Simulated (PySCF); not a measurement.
**Ionisation energy of Fr⁷⁰⁺ by level of theory**

Fr⁷⁰⁺ [Ne] 3s2 3p5 (2P) → Fr⁷¹⁺ [Ne] 3s2 3p4 (3P), as a difference of total energies. Calculation: PySCF 2.14, in an even-tempered Gaussian basis (17 s from 22 bohr⁻², ratio 2.5; 13 p from 29 bohr⁻², ratio 2.5; 4 d from 110 bohr⁻², ratio 2.7; 4 f from 170 bohr⁻², ratio 2.7); the spin-free X2C one-electron Hamiltonian (Gaussian nucleus). Correlated levels: outer shells: 1s2 frozen; virtual orbitals above 40 to 60 times the deepest correlated orbital energy dropped. The calculations carry no spin-orbit coupling.

| method | ionisation energy (eV) |
| --- | --- |
| UHF | 8876.2 |
| LDA | 8877.6 |
| PBE | 8879.1 |
| PBE0 | 8878.9 |
| r2SCAN | 8879.8 |
| M06 | 8878.9 |
| PBEsol | 8877.9 |
| MP2 (outer shells) | 8877.6 |
| SCS-MP2 (outer shells) | 8877.5 |

Spin-orbit coupling is strong in these open shells (close to jj coupling). The scalar numbers leave it out and a first-order estimate fails, so it can dominate the gap to the real levels.

Breit and QED terms and the two-electron picture change are absent.

For comparison: 8640 ± 60 eV (theoretical estimate listed by NIST; NIST Atomic Spectra Database, ionization energies).
